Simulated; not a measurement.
An input meant for the cluster Be₅Se₅ (charge 0, singlet; with a point charge).

```yaml
crystal:
  periodic: [false, false, false]
  atoms:
    - {symbol: Be, position_ang: [1.482213, 1.091801, -1.336220]}
    - {symbol: Be, position_ang: [0.929643, -0.930117, 0.960079]}
    - {symbol: Be, position_ang: [-0.586510, -0.177770, -1.418751]}
    - {symbol: Be, position_ang: [-0.290498, 1.041456, 1.217503]}
    - {symbol: Be, position_ang: [-1.415474, -0.982617, 0.815880]}
    - {symbol: Se, position_ang: [-2.023724, 0.902596, -0.101251]}
    - {symbol: Se, position_ang: [1.894482, 1.080822, 0.702397]}
    - {symbol: Se, position_ang: [-0.130002, -2.156946, -0.500809]}
    - {symbol: Se, position_ang: [0.515303, 0.714562, -3.030765]}
    - {symbol: Se, position_ang: [-0.375442, -0.583767, 2.691927]}
basis:
  gaussian: {orbitals: STO-3G, point_charges: [{charge: 1.00, position_ang: [6.000, 0.244, 0.469]}]}
magnetization: {spin_polarized: true, initial_magnetization: 0}
hamiltonian: {xc: {name: HF}}
correlation: {method: mp2, frozen_orbitals: {Be: 0}}
accuracy: high
output: {forces: true}
```

```sh
$ dft run in.yaml --threads 4 --pin off --events-out ev --progress --plain --max-ram 6963MiB
```

It prints (some lines left out):

```
Functional definition: HF
Error: "frozen_orbitals" has no count for Se
```

In this input frozen orbitals are typed for one element alone, and the program wants a count for each (the count typed has to fit that element's core, too). The input was rejected before any iteration.

The run behind this (10 atoms in its input) lasted 0.05 s of wall time on 4 threads of Arm Neoverse V2. The host was shared, so the time is rough. The program was a development build.
